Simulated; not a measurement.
Task: Fr LXXI, 17 electrons, occupied as [Ne] 3s2 3p5. Calculated with a radial shooting solver on a logarithmic mesh with Libxc functionals: Dirac Kohn-Sham, relativistic LDA (MacDonald-Vosko exchange, VWN5 correlation), spin-unpolarised, spherical densities, finite nucleus; open shells fill j = l - 1/2 first; Fermi nuclear charge, rms radius 5.6951 fm. Some entries of the table are withheld. Estimate them.

orbital,occ.,eigenvalue (eV),<1/r> (bohr^-1),<r> (bohr)
1s1/2,2,-106321.3,110.7,(1)
2s1/2,2,-24157.42,27.93,(2)
2p1/2,2,-23552.42,(3),0.04989
2p3/2,4,-20636.43,(4),0.05912
3s1/2,2,(5),(6),0.1504
3p1/2,2,-9346.799,10.91,(7)
3p3/2,3,-8569.512,9.178,(8)

Result: 
(1) 1s1/2 <r> (bohr): 0.01488
(2) 2s1/2 <r> (bohr): 0.06123
(3) 2p1/2 <1/r> (bohr^-1): 27.83
(4) 2p3/2 <1/r> (bohr^-1): 21.50
(5) 3s1/2 eigenvalue (eV): -9573.811
(6) 3s1/2 <1/r> (bohr^-1): 11.00
(7) 3p1/2 <r> (bohr): 0.1404
(8) 3p3/2 <r> (bohr): 0.1545

Timing: the calculation behind this took 0.05 s of wall time on one thread (processor not recorded).
